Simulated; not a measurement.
Reactions of C$_{4}$H$_{5}$F$_{3}$O (`C=CCOC(F)(F)F`).

Program: an electronic-structure code. Geometries: PBE0-D4/def2-TZVP. ΔE: electronic, gas phase. CBS: MP2 limit from def2 TZ/QZ plus the TZ coupled-cluster correction, frozen cores. This one scheme is used for every species. DFT in def2-TZVPP. For Br outer-core shells are correlated without core-valence functions, which leaves a few kJ/mol of doubt a bond. Scalar relativity is left out up to krypton. One conformer a species, not always the lowest.

```json
{"reaction": "`C=CCOC(F)(F)F` + H–F → `C=CCF` + `OC(F)(F)F`", "CCSD(T)/CBS(def2) (kJ/mol)": "9"}
{"reaction": "`C=CCOC(F)(F)F` + HCl → `FC(F)(F)Cl` + `C=CCO`", "CCSD(T)/CBS(def2) (kJ/mol)": "57"}
{"reaction": "`C=CCOC(F)(F)F` + HBr → `FC(F)(F)Br` + `C=CCO`", "CCSD(T)/CBS(def2) (kJ/mol)": "59"}
{"reaction": "`C=CCOC(F)(F)F` + `C=CN[SiH3]` → `C=CCN([SiH3])C=C` + `OC(F)(F)F`", "CCSD(T)/CBS(def2) (kJ/mol)": "?"}
```

Q: Fill in the missing values. (Estimate.)

A: Computed: `C=CCOC(F)(F)F` + `C=CN[SiH3]` → `C=CCN([SiH3])C=C` + `OC(F)(F)F`: -19.1 kJ/mol.

Largest T1 diagnostic: 0.012, for `C=CCN([SiH3])C=C`.

Wall times of runs on species here: PBE0-D4/def2-TZVP vibrational analysis (9 runs), 1.2 to 89 s each. They ran on 2 to 4 threads of various AMD EPYC and Arm Neoverse processors (where recorded), plus one NVIDIA H100 GPU for one of the runs. Some shared hosts and GPUs; development build.
